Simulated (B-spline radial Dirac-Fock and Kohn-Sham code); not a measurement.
Th³⁺ in Watson spheres of different radius

Level of theory: multi-electron Dirac-Fock with separately optimised hole states, Breit and Lamb-shift corrections added in first order; a radial atomic solver. The ion, [Rn] 5f1, sits in a hollow sphere of charge Q = -3, a simple model of the Madelung potential. Inside the sphere an electron's potential energy is raised by the constant 14.40·|Q|/R eV, so binding energies fall by about that much as long as the orbitals stay inside.

```csv
radius (Å),14.40 |Q|/R (eV),1s (eV),2s (eV),2p1/2 (eV),2p3/2 (eV),3s (eV),3p1/2 (eV),3p3/2 (eV),3d3/2 (eV),3d5/2 (eV),4s (eV),4p1/2 (eV),4p3/2 (eV),4d3/2 (eV),4d5/2 (eV),4f5/2 (eV),4f7/2 (eV),5s (eV),5p1/2 (eV),5p3/2 (eV),5d3/2 (eV),5d5/2 (eV),5f (eV),6s (eV),6p1/2 (eV),6p3/2 (eV)
1.6,27.00,109644.6,20479.5,19694.6,16301.9,5192.8,4839.1,4055.0,3494.5,3335.8,1337.6,1178.9,975.1,720.3,682.6,346.2,337.0,299.7,237.2,191.1,96.42,89.61,0.85,47.60,27.66,19.57
2.4,18.00,109652.2,20487.2,19702.3,16309.6,5200.5,4846.8,4062.7,3502.1,3343.5,1345.3,1186.6,982.8,728.0,690.3,353.9,344.7,307.4,244.9,198.8,104.1,97.33,8.57,55.44,35.47,27.32
```

From the smallest to the largest radius 1s moves by +7.6 eV, while the constant potential alone would give +9.0 eV; the difference comes from charge outside the sphere and its screening.

Values without a named source are computed, but for edge energies of neutral atoms, which are taken from tables.
